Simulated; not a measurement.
Reactions of `C=CB(S)Cl`.

Isolated molecules relaxed with PBE0-D4/def2-TZVP; ΔE leaves out vibrations. CCSD(T)/CBS adds triple-zeta CCSD(T) − MP2 to the extrapolated MP2 energy (def2 sets, frozen cores). This one scheme is used for every species. DFT in def2-TZVPP. For Br outer-core shells are correlated without core-valence functions, which leaves a few kJ/mol of doubt a bond. Scalar relativity is left out up to krypton. Each species was taken in one conformer, which may not be the lowest.

| reaction | CCSD(T)/CBS(def2) (kJ/mol) |
| --- | --- |
| `C=CB(S)Cl` + `C[SiH](F)S` → `C=CB(C)Cl` + `F[SiH](S)S` | 18 |
| `C=CB(S)Cl` + `F[SiH3]` → `C=CB(S)[SiH2]F` + HCl | 106 |
| `C=CB(S)Cl` + H₂ → `C=CBCl` + H₂S | 57 |
| `C=CB(S)Cl` + HBr → `SB(Cl)Br` + ethylene | -44 |
| `C=CB(S)Cl` + H–F → `FB(S)Cl` + ethylene | ? |
| `C=CB(S)Cl` + CH₄ → `C=CB(C)Cl` + H₂S | 76 |
| `C=CB(S)Cl` + CH₃OH → `C=CB(Cl)CO` + H₂S | 78 |
| `C=CB(S)Cl` + `CN[SiH2]Cl` → `C=CCN[SiH2]Cl` + `SBCl` | ? |
| `C=CB(S)Cl` + HCl → `C=CB(Cl)Cl` + H₂S | -8 |
| `C=CB(S)Cl` + `OC(F)(F)F` → `OB(S)Cl` + `C=CC(F)(F)F` | ? |

Question: Fill in the missing values. (Best estimate.)

Answer: Computed: `C=CB(S)Cl` + H–F → `FB(S)Cl` + ethylene: -96.6 kJ/mol; `C=CB(S)Cl` + `CN[SiH2]Cl` → `C=CCN[SiH2]Cl` + `SBCl`: +45.7 kJ/mol; `C=CB(S)Cl` + `OC(F)(F)F` → `OB(S)Cl` + `C=CC(F)(F)F`: -105.6 kJ/mol.

Largest T1 diagnostic: 0.014, for `C=CB(S)[SiH2]F`.

Wall times of runs on species here (2 to 14 atoms): PBE0-D4/def2-TZVPP single point (25 runs), 0.05 to 17 s each on 2 to 4 threads, plus one NVIDIA H100 GPU for one of the runs; PBE0-D4/def2-TZVP vibrational analysis (21 runs), 0.15 s to 2.5 min each on 2 to 4 threads. They ran on various AMD EPYC and Arm Neoverse processors (where recorded). Some hosts and some GPUs were shared, so the times are rough. The program was a development build.
